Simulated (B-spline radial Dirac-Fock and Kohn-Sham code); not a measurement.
**Es⁷³⁺: eigenvalues, ΔSCF and the reference**

System: einsteinium as Es⁷³⁺, configuration 1s2 2s2 2p6 3s2 3p6 3d8.

The density-functional columns are spherical, spin-unpolarised Dirac-Kohn-Sham results without Breit or QED terms: −ε is minus the orbital energy of the initial state and ΔSCF the difference of two total energies. The reference in the last column comes from Dirac-Fock energy differences between relaxed states, corrected for Breit and QED terms. All numbers are from a radial B-spline solver, in eV; a selection of levels is shown. For the 1s level of heavy atoms much of the gap between ΔSCF and the reference is the Breit and QED part, -952.9 eV here; for other levels the error of the functional can be larger.

```
     level    LDA −ε  LDA ΔSCF  Dirac-Fock
    K (1s)  143939.7  144867.4    143904.0
   L1 (2s)   31925.7   32145.5     32141.4
L2 (2p1/2)   31126.1   31403.7     31252.4
L3 (2p3/2)   25538.5   25754.2     25724.3
   M1 (3s)   11794.5   11884.8     11923.7
M2 (3p1/2)   11445.6   11542.5     11539.9
M3 (3p3/2)   10043.7   10128.3     10144.3
 M4,5 (3d)    9360.2    9456.6      9447.3
```

Values without a named source are computed, but for edge energies of neutral atoms, which are taken from tables.
